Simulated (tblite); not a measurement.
C5H3PS.
Atom-mapped SMILES: `[CH:1]#[C:2][c:3]1[p:4][cH:5][cH:6][s:7]1` (hydrogens: H8 on C1; H9 on C5; H10 on C6)

Computed with GFN2-xTB (tblite), gas phase: L-BFGS steps from a force-field or distance-geometry start until the largest atomic force falls under 0.01 eV/Å.

The end geometry, which sets the zero of energy:
```
atom  x, y, z in Å
C1      3.1620   -0.1412    0.1354
C2      1.9640   -0.0527    0.0589
C3      0.5737    0.0416   -0.0233
P4     -0.2645    1.2887   -0.8738
C5     -1.8452    0.6288   -0.4497
C6     -1.8829   -0.4931    0.3052
S7     -0.3823   -1.1702    0.7798
H8      4.2071   -0.2060    0.1934
H9     -2.7510    1.1097   -0.7843
H10    -2.7720   -1.0009    0.6358
```

**Question.** These geometries come from the run, each turned onto the end geometry. Order them by energy, lowest first.
A.
```
atom  x, y, z in Å
C1      3.2241   -0.0058    0.0442
C2      2.0340   -0.2819    0.2068
C3      0.5952   -0.2240    0.1468
P4     -0.1167    1.0918   -0.7417
C5     -1.8000    0.6537   -0.4648
C6     -2.0207   -0.4895    0.3031
S7     -0.6578   -1.3291    0.8778
H8      4.2633    0.2277   -0.0855
H9     -2.5444    1.2578   -0.8763
H10    -2.9680   -0.8960    0.5670
```
B.
```
atom  x, y, z in Å
C1      3.3609    0.0344    0.0176
C2      2.1417   -0.2187    0.1573
C3      0.7967   -0.4518    0.3062
P4     -0.0797    0.8722   -0.5955
C5     -1.9647    0.7251   -0.5083
C6     -2.1848   -0.3768    0.2217
S7     -0.6534   -1.2514    0.8257
H8      4.3484    0.2627   -0.1025
H9     -2.7357    1.4346   -0.9991
H10    -3.0205   -1.0257    0.6544
```
C.
```
atom  x, y, z in Å
C1      3.1524   -0.0645    0.0864
C2      1.9561   -0.1902    0.1494
C3      0.5714   -0.0560    0.0391
P4     -0.1845    1.2304   -0.8361
C5     -1.8083    0.6436   -0.4598
C6     -1.9199   -0.4689    0.2890
S7     -0.4669   -1.2102    0.8033
H8      4.2042   -0.0514    0.0916
H9     -2.6883    1.1518   -0.8081
H10    -2.8072   -0.9799    0.6226
```
D.
```
atom  x, y, z in Å
C1      3.1249   -0.0283    0.0605
C2      1.9458   -0.2433    0.1825
C3      0.5548   -0.1770    0.1180
P4     -0.0995    1.1480   -0.7812
C5     -1.7501    0.6397   -0.4539
C6     -1.9228   -0.4787    0.2949
S7     -0.5289   -1.3025    0.8620
H8      4.1546    0.1339   -0.0288
H9     -2.5910    1.1997   -0.8381
H10    -2.8789   -0.8870    0.5615
```
E.
```
atom  x, y, z in Å
C1      3.2907    0.0131    0.0312
C2      2.1110   -0.2761    0.1997
C3      0.6239   -0.2772    0.1845
P4     -0.0838    1.0255   -0.6974
C5     -1.8631    0.6710   -0.4751
C6     -2.0775   -0.4506    0.2753
S7     -0.7139   -1.3581    0.8966
H8      4.3442    0.2570   -0.1010
H9     -2.6365    1.3506   -0.9402
H10    -2.9863   -0.9506    0.6038
```

**Answer.** C (0.051 eV), D (0.114 eV), A (0.464 eV), E (0.919 eV), B (2.820 eV).

In the order of the answer:

| step | E above end (eV) | largest force (eV/Å) | rms force component (eV/Å) | rms distance from end (Å) | rms bond change (Å) | bond most changed (Å) |
| --- | --- | --- | --- | --- | --- | --- |
| 17 | 0.051 | 0.53 | 0.156 | 0.108 | 0.004 | C3–S7 -0.010 |
| 12 | 0.114 | 0.24 | 0.103 | 0.221 | 0.004 | C3–S7 -0.009 |
| 5 | 0.464 | 2.77 | 0.866 | 0.286 | 0.037 | C3–S7 +0.084 |
| 4 | 0.919 | 1.82 | 0.632 | 0.330 | 0.058 | C3–S7 +0.122 |
| 1 | 2.820 | 5.37 | 1.788 | 0.400 | 0.080 | C6–S7 +0.151 |

Hardware: Arm Neoverse V2, one thread, no GPU, on a shared host.
